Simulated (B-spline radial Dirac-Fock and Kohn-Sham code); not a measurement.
## Ionisation of each subshell: Lr²⁰⁺

System: lawrencium as Lr²⁰⁺, configuration [Xe] 4f14 5d10 5f3 6s2; nuclear rms radius 5.9465 fm (A = 266).

The run's input, task.json:

```json
{"items": [{
  "Z": 103,
  "q": 20,
  "cfg": [[1, 0, 2], [2, 0, 2], [2, 1, 6], [3, 0, 2], [3, 1, 6], [3, 2, 10], [4, 0, 2], [4, 1, 6], [4, 2, 10], [4, 3, 14], [5, 0, 2], [5, 1, 6], [5, 2, 10], [5, 3, 3], [6, 0, 2]],
  "A": 266,
  "rrms": 5.9465,
  "do": ["binding"]
}]}
```

Command: `python xray_run.py task.json out`

Calculated with a radial B-spline solver, using Dirac-Fock (average of configuration) total-energy differences with a finite nucleus, the Breit interaction including its frequency dependence, and self-energy and vacuum-polarisation corrections. No correlation. Energies are counted from the vacuum level.

All terms are in eV, carry their sign (relaxation lowers the binding energy) and add up to the binding energy; ⟨r⟩ is the mean radius of the orbital in the initial state.

| subshell | −ε (Koopmans) | relaxation | Breit | self-energy | vacuum polarisation | binding energy | ⟨r⟩ (bohr) |
| --- | --- | --- | --- | --- | --- | --- | --- |
| K (1s) | 154652.0 | -107.59 | -718.74 | -550.54 | 164.80 | 153439.9 | 0.011 |
| L1 (2s) | 30801.3 | -60.37 | -95.31 | -97.95 | 28.95 | 30576.6 | 0.047 |
| L2 (2p1/2) | 29821.8 | -67.28 | -158.28 | -15.00 | 5.20 | 29586.4 | 0.037 |
| L3 (2p3/2) | 22986.4 | -58.33 | -75.85 | -9.08 | -0.80 | 22842.4 | 0.049 |
| M1 (3s) | 8488.1 | -31.08 | -19.96 | -22.96 | 6.91 | 8421.0 | 0.123 |
| M2 (3p1/2) | 8036.5 | -33.04 | -33.30 | -4.14 | 1.38 | 7967.4 | 0.115 |
| M3 (3p3/2) | 6401.8 | -28.25 | -15.00 | -2.53 | -0.26 | 6355.7 | 0.136 |
| M4 (3d3/2) | 5709.5 | -32.37 | -14.09 | 1.31 | -0.30 | 5664.0 | 0.117 |
| M5 (3d5/2) | 5405.2 | -30.90 | -9.42 | 0.58 | -0.27 | 5365.2 | 0.123 |
| N1 (4s) | 2684.4 | -11.70 | -5.05 | -6.38 | 1.94 | 2663.2 | 0.265 |
| N2 (4p1/2) | 2471.7 | -12.03 | -8.48 | -1.02 | 0.37 | 2450.5 | 0.262 |
| N3 (4p3/2) | 2015.3 | -9.74 | -3.31 | -0.60 | -0.10 | 2001.5 | 0.300 |
| N4 (4d3/2) | 1683.7 | -10.26 | -2.74 | 0.43 | -0.10 | 1671.1 | 0.293 |
| N5 (4d5/2) | 1603.7 | -9.63 | -1.55 | 0.24 | -0.09 | 1592.6 | 0.304 |
| N6 (4f5/2) | 1166.9 | -10.91 | -0.46 | 0.42 | -0.08 | 1155.9 | 0.285 |
| N7 (4f7/2) | 1144.5 | -10.58 | 0.08 | 0.33 | -0.08 | 1134.3 | 0.290 |
| O1 (5s) | 982.7 | -2.76 | -1.40 | -1.79 | 0.54 | 977.3 | 0.530 |
| O2 (5p1/2) | 888.7 | -2.69 | -2.25 | -0.24 | 0.09 | 883.6 | 0.543 |
| O3 (5p3/2) | 761.8 | -1.97 | -0.81 | -0.13 | -0.04 | 758.9 | 0.613 |
| O4 (5d3/2) | 618.6 | -1.79 | -0.57 | 0.14 | -0.04 | 616.4 | 0.647 |
| O5 (5d5/2) | 598.4 | -1.60 | -0.29 | 0.09 | -0.03 | 596.6 | 0.668 |
| O6,7 (5f) | 434.8 | -1.14 | 0.06 | 0.10 | -0.02 | 433.8 | 0.753 |
| P1 (6s) | 452.5 | -0.43 | -0.47 | -0.60 | 0.18 | 451.2 | 0.981 |

For the deepest level, K (1s), the Breit terms make up -0.468 % of the binding energy, QED -0.251 % and orbital relaxation -0.070 %.

Spin-orbit splittings: 2p 6744.1 eV, 3p 1611.7 eV, 3d 298.8 eV, 4p 449.0 eV, 4d 78.45 eV, 4f 21.59 eV, 5p 124.8 eV, 5d 19.78 eV.

Going to the tabulated ground configuration of the next ion removes an electron from O6,7 (5f), computed at 433.8 eV. NIST lists 459 ± 24 eV as the ionisation energy of this species (theoretical), +25.21 eV from the computed value. Where a p, d or f shell is open in either ion the computed value averages over both j values and all terms, while the table refers to the lowest levels; that difference holds spin-orbit splitting (largest in heavy or highly charged ions), term energies where several electrons share open shells, and correlation, and it can reach 10 % or more.
